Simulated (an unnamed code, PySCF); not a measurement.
# Related reaction energies, level by level

Each structure stands at its B3LYP-D3(BJ)/def2-TZVP stationary point, reached from a drawn start.

(1), BClH6OSi (SMILES BO[SiH3].Cl) (charge 0, multiplicity 1):
```xyz
10

Si    -1.3521     0.2814     0.3128
O      0.2790     0.0234     0.0184
B      1.3973     0.5690     0.5563
H     -1.9291    -1.0057     0.7425
H     -1.9605     0.7304    -0.9532
H     -1.4959     1.3077     1.3663
H      1.2976     1.4008     1.4101
H      2.4509     0.1898     0.1482
Cl     0.6900    -2.2004    -2.2636
H      0.6227    -1.2963    -1.3379
```

(2), BClH6OSi (SMILES BO.[SiH3]Cl) (charge 0, multiplicity 1):
```csv
atom,x (Å),y (Å),z (Å)
Si,-0.6141,0.2885,1.8066
Cl,1.3655,-0.3245,1.6017
H,-1.4445,-0.5691,0.9432
H,-0.6991,1.7025,1.4034
H,-0.9752,0.1181,3.2263
O,1.0520,-1.0185,-1.6564
B,0.2390,-0.0296,-2.0728
H,1.3031,-0.9490,-0.7243
H,-0.1151,0.8306,-1.3152
H,-0.1116,-0.0489,-3.2125
```

(3), BClH6OSi (SMILES BCl.O[SiH3]) (charge 0, multiplicity 1):
```xyz
10

Cl    -1.017    -1.409     1.228
B     -1.389    -0.603    -0.367
H     -1.500    -1.342    -1.290
H     -2.011     0.406    -0.289
Si     1.160     0.442    -0.204
O      0.866     1.190     1.209
H      1.725     1.438    -1.129
H     -0.140    -0.001    -0.899
H      1.939    -0.805    -0.121
H      0.365     0.684     1.862
```

| step | quantity | PBE/def2-TZVPPD (eV) | r2SCAN/def2-TZVPPD (eV) | B3LYP-D3(BJ)/def2-TZVPPD (eV) | PBE0/def2-TZVPPD (eV) | wB97M-V/def2-TZVPPD (eV) | CCSD(T)/aug-cc-pV(T+d)Z (eV) |
|---|---|---|---|---|---|---|---|
| (1) → (2) | reaction energy | -0.181 | -0.123 | -0.076 | -0.162 | -0.118 | -0.030 |
| (1) → (3) | reaction energy | 0.255 | 0.278 | 0.459 | 0.305 | 0.412 | 0.469 |
| (2) → (3) | reaction energy | 0.436 | 0.401 | 0.535 | 0.466 | 0.530 | 0.499 |

Right side less left side. No zero-point or thermal terms. One arrangement of each flexible species, with no search for the lowest. No counterpoise correction.

Cores are frozen in the correlated methods.

Run with the unnamed code with Gaussian orbitals; PySCF for the D3/D4 terms. Each number belongs to the level named beside it.

At CCSD(T)/aug-cc-pV(T+d)Z the steps run from -0.030 ((1) → (2)) to 0.499 eV ((2) → (3)); 1 of 3 are downhill as written. PBE/def2-TZVPPD, r2SCAN/def2-TZVPPD, B3LYP-D3(BJ)/def2-TZVPPD, PBE0/def2-TZVPPD, wB97M-V/def2-TZVPPD give the same order. Counted from CCSD(T)/aug-cc-pV(T+d)Z, which is the highest level that all steps share and no exact value, the absolute differences over these 3 steps have mean and median 0.143 and 0.152 (PBE/def2-TZVPPD), 0.128 and 0.099 (r2SCAN/def2-TZVPPD), 0.031 and 0.036 (B3LYP-D3(BJ)/def2-TZVPPD), 0.110 and 0.132 (PBE0/def2-TZVPPD), 0.059 and 0.058 (wB97M-V/def2-TZVPPD) eV; B3LYP-D3(BJ)/def2-TZVPPD lies nearest by the mean. PBE/def2-TZVPPD is furthest off for (1) → (3), by -0.215 eV.

The steps were written down ahead of the runs, not picked by their results: 3 of 3 stand here.
